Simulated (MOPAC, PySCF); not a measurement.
C₃H₉InO₃, SMILES `C[O][In]([O]C)[O]C`, neutral singlet in the gas phase. 

Z-matrix (Å, degrees):
```
In
O 1 1.9900
C 2 1.3989 1 123.11
H 3 1.1047 2 108.38 1 177.32
H 3 1.1073 4 107.08 2 122.79
H 3 1.1074 4 107.07 5 114.69
O 1 1.9900 2 120.00 3 179.45
C 7 1.3989 1 123.10 2 -1.29
H 8 1.1047 7 108.38 1 177.50
H 8 1.1073 9 107.09 7 122.78
H 8 1.1074 9 107.07 10 114.69
O 1 1.9900 2 119.99 3 -1.42
C 12 1.3989 1 123.10 2 179.37
H 13 1.1047 12 108.38 1 176.99
H 13 1.1073 14 107.09 12 122.80
H 13 1.1075 14 107.07 15 114.69
```
Charge 0, spin multiplicity 1.

All levels are single points at this geometry (PBE0-D4/def2-SVP); Pople sets use spherical d functions. Orbital energies aren't observables, and empty levels follow the basis.

B3LYP-D3(BJ)/def2-TZVP in PySCF gives HOMO (eV) = -7.40.

**Question.** Estimate the HOMO (eV) from each of these levels: PBE-D3(BJ)/def2-TZVP in PySCF; PBE0-D4/def2-TZVP in PySCF; B3LYP/6-311+G** (LANL2DZ on In) in PySCF; B3LYP/6-31G* (LANL2DZ on In) in PySCF; BP86/6-31G* (LANL2DZ on In) in PySCF; M06-2X/6-31G* (LANL2DZ on In) in PySCF; PBE/6-31G* (LANL2DZ on In) in PySCF; HF/6-31G* (LANL2DZ on In) in PySCF; AM1 in MOPAC; PM3 in MOPAC; PM6 in MOPAC; PM7 in MOPAC.

**Answer.** 
```json
[
 {"level": "PBE-D3(BJ)/def2-TZVP in PySCF", "HOMO (eV)": "-6.07"},
 {"level": "PBE0-D4/def2-TZVP in PySCF", "HOMO (eV)": "-7.63"},
 {"level": "B3LYP/6-311+G** (LANL2DZ on In) in PySCF", "HOMO (eV)": "-7.43"},
 {"level": "B3LYP/6-31G* (LANL2DZ on In) in PySCF", "HOMO (eV)": "-6.99"},
 {"level": "BP86/6-31G* (LANL2DZ on In) in PySCF", "HOMO (eV)": "-5.78"},
 {"level": "M06-2X/6-31G* (LANL2DZ on In) in PySCF", "HOMO (eV)": "-8.91"},
 {"level": "PBE/6-31G* (LANL2DZ on In) in PySCF", "HOMO (eV)": "-5.66"},
 {"level": "HF/6-31G* (LANL2DZ on In) in PySCF", "HOMO (eV)": "-11.43"},
 {"level": "AM1 in MOPAC", "HOMO (eV)": "-10.38"},
 {"level": "PM3 in MOPAC", "HOMO (eV)": "-10.60"},
 {"level": "PM6 in MOPAC", "HOMO (eV)": "-10.35"},
 {"level": "PM7 in MOPAC", "HOMO (eV)": "-10.03"}
]
```
